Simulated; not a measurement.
System: GeBrF, charge 0, singlet. GeBrF (SMILES [Ge]([Br])[F]).
B3LYP-D3(BJ)/def2-TZVP minimum from the program:
```
Ge
F 1 1.7618
Br 1 2.3668 2 99.08
```
Charge 0, spin multiplicity 1.

Total energies in hartree. Radicals and triplets start from unrestricted determinants; spin-orbit coupling is neglected. Cores are frozen in correlated methods (noble-gas shells, and filled d and f shells in the p block). No relativity. Spin-orbit terms, left out, reach several kcal/mol for Br and I, and more for heavier atoms.

```csv
species,HF/cc-pVTZ,CCSD(T)/cc-pVTZ,HF/cc-pVQZ,CCSD(T)/cc-pVQZ,CCSDT(Q)/cc-pVTZ
1: GeBrF (SMILES [F][Ge][Br]),-4747.43096,-4747.97344,-4747.44740,-4748.03928,-4747.97526
2: Ge (triplet),-2075.36107,-2075.42794,-2075.36359,-2075.43284,-2075.42848
3: F (doublet),-99.40552,-99.62036,-99.41377,-99.65026,-99.62061
4: Br (doublet),-2572.44509,-2572.60263,-2572.44802,-2572.62195,-2572.60328
```

### Question
Work out the atomisation energy (electronic, to ground-state atoms) in kJ/mol: take Hartree-Fock from cc-pVQZ, extrapolate the CCSD(T) correlation energy as X^-3 (X = 3, 4), and add CCSDT(Q) - CCSD(T) in cc-pVTZ. 1 hartree = 2625.5 kJ/mol.

### Answer

Species 1: correlation (64·(-0.59188) - 27·(-0.54248))/37 = -0.62793; step -0.00182; E1 = -4747.44740 + (-0.62793) + (-0.00182) = -4748.07715
Species 2: correlation (64·(-0.06925) - 27·(-0.06687))/37 = -0.07099; step -0.00054; E2 = -2075.36359 + (-0.07099) + (-0.00054) = -2075.43512
Species 3: correlation (64·(-0.23649) - 27·(-0.21484))/37 = -0.25229; step -0.00025; E3 = -99.41377 + (-0.25229) + (-0.00025) = -99.66631
Species 4: correlation (64·(-0.17393) - 27·(-0.15754))/37 = -0.18589; step -0.00065; E4 = -2572.44802 + (-0.18589) + (-0.00065) = -2572.63456
-1·E1 +1·E2 +1·E3 +1·E4 = 0.34116 hartree = 895.7 kJ/mol.
